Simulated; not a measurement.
Task: Coulomb parameter of the 3d shell of neutral scandium in the model configuration [Ar] 3d2 4s1, as a second difference U = [E(n + 0.25) + E(n - 0.25) - 2 E(n)] / (0.25)^2 with all orbitals relaxed. "Bare": the charge of the atom changes with n. "Screened": the 4s shell takes up the change at fixed total charge, which measures U(3d,3d) + U(4s,4s) - 2 U(3d,4s). Method: scalar-relativistic Kohn-Sham, SCAN, spin-unpolarised, spherical densities, finite nucleus; meta-GGA in the generalised Kohn-Sham scheme; Fermi nuclear charge, rms radius 3.5459 fm; computed with a radial shooting solver on a logarithmic mesh with Libxc functionals. Estimate both.

Result: U(bare) = 5.096 eV, U(screened by 4s) = 0.000 eV, against the Slater integral F0(3d,3d) = 11.175 eV with frozen orbitals. The step up makes a negative ion, whose loosely bound charge lowers the bare value.

Run times: 5 timed runs behind this took 0.09 to 0.13 s of wall time each (median 0.09 s), on one thread (processor not recorded).
